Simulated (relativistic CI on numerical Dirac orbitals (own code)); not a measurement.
## Mc⁸⁵⁺: sensitivity of the levels to the model

Base calculation: Dirac-Coulomb-Breit CI, orbitals from a KLI potential per configuration, a model potential for QED, unscaled Slater integrals.

CI space (outside the closed core [Ar]): 3d¹⁰4s², 3d¹⁰4s4p, 3d¹⁰4p², 3d¹⁰4s4d, 3d¹⁰4s4f, 3d¹⁰4d², 3d¹⁰4f², 3d¹⁰4p4d, 3d¹⁰4p4f, 3d¹⁰4d4f, 3d¹⁰4s5s, 3d¹⁰4s5p, 3d¹⁰4s5d, 3d¹⁰4s5f, 3d¹⁰4s5g, 3d⁹4s²4p, 3d¹⁰4s6s, 3d¹⁰4s6p, 3d¹⁰4s6d, 3d¹⁰4s6f, 3d⁹4s²4d, 3d¹⁰4s7s, 3d⁹4s²4f, 3d⁹4s²5s, 3d⁹4s²5p, 3d⁹4s²5d. Double excitations out of closed p, d and f shells are left out; levels of such configurations are missing from the list, as are those of other unlisted configurations, and high levels can miss mixing partners. These lack a partner that the ground configuration has and come out too high: 3d⁹4s²4p, 3d⁹4s²4d, 3d⁹4s²4f, 3d⁹4s²5s, 3d⁹4s²5p.

Variants: (1) only the first 3 configurations; (2) non-relativistic limit. Shifts of the energy above 3d¹⁰4s² ¹S0, in eV, for the lowest level and the first level of each name with at least 55 % of one term (blank where a level changes its place among those of its configuration and J or its character, or is not in the variant):

```csv
Level,Base,Δ(1),Δ(2)
3d¹⁰4s² ¹S0,0.00,0.00,0.00
3d¹⁰4s4p ³P°0,192.11,-0.41,-51.45
3d¹⁰4s4p ³P°1,208.38,+0.23,-67.72
3d¹⁰4p² ³P0,436.57,-0.22,-125.22
3d¹⁰4s4p ³P°2,1336.58,-0.49,-1195.92
3d¹⁰4s4p ¹P°1,1365.92,+1.06,-1185.07
3d¹⁰4p² ³P1,1565.44,-0.55,-1254.08
3d¹⁰4p² ¹D2,1567.60,+4.74,
3d¹⁰4s4d ³D1,1649.59,,-1228.46
3d¹⁰4s4d ³D2,1660.31,,-1239.17
3d¹⁰4s4d ³D3,1847.69,,-1426.55
3d¹⁰4p4d ³F°2,1851.85,,-1284.79
3d¹⁰4s4d ¹D2,1863.05,,-1417.35
3d¹⁰4s4f ³F°2,2159.35,,-1426.88
```

At this charge energies of transitions that change n are usually good to better than 1 %, and those within a shell (Δn = 0) to a few per cent.

Ionisation energy from the two ground configurations alone: base 8738.63 eV.

LS names give the leading component of a level, which can be under half, so a name can repeat, a term be missing and a line seem to break the LS rules.

Cost: 3 timed runs behind this took 0.16 to 3.4 s of wall time each, on one thread of Intel Xeon Platinum 8259CL (Skylake/Cascade Lake). The hosts were shared, so the times are rough.
